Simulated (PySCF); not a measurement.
How methods differ on the ionisation energy of Am(56+)

Am(56+) [Kr] 4d3 (4F) → Am(57+) [Kr] 4d2 (3F), as a difference of total energies. Calculation: PySCF 2.14, in an even-tempered Gaussian basis (18 s from 8 bohr⁻², ratio 2.5; 14 p from 10 bohr⁻², ratio 2.5; 8 d from 10 bohr⁻², ratio 2.5; 4 f from 44 bohr⁻², ratio 2.7; 3 g from 66 bohr⁻², ratio 2.7); scalar relativity by spin-free X2C-1e. The calculations carry no spin-orbit coupling.

```csv
method,ionisation energy (eV)
UHF,3445.5
TPSSh,3446.7
TPSS,3446.6
```

Spin-orbit coupling is strong in these open shells (close to jj coupling). The scalar numbers leave it out and a first-order estimate fails, so it can dominate the gap to the real levels.

Breit and QED terms and the two-electron picture change are absent.

For comparison: 3479 ± 5 eV (theoretical estimate listed by NIST; NIST Atomic Spectra Database, ionization energies).
